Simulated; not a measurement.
Values are calculated unless marked as measured or tabulated.
All-electron atom: Db4+ in [Rn] 5f14 6d0.75 7p0.25 (fractional occupations, a model configuration). Level of theory: Dirac Kohn-Sham, Wu-Cohen GGA, spin-unpolarised, spherical densities, point nucleus; open shells fill j = l - 1/2 first (a radial shooting solver on a logarithmic mesh with Libxc functionals).

X-ray form factor f0, the Fourier transform of the density (f0(0) = 101):

sin(theta)/lambda (1/angstrom)  f0 (electrons)
0.05                                   100.176
0.1                                     97.839
0.15                                    94.331
0.2                                     90.065
0.25                                    85.419
0.3                                     80.693
0.4                                     71.764
0.5                                     64.112
0.6                                     57.800
0.8                                     48.272
1                                       41.454
1.25                                    35.128
1.5                                     30.129
2                                       22.311

Time and hardware: the run behind this took 0.35 s (wall time) on one thread (processor not recorded).
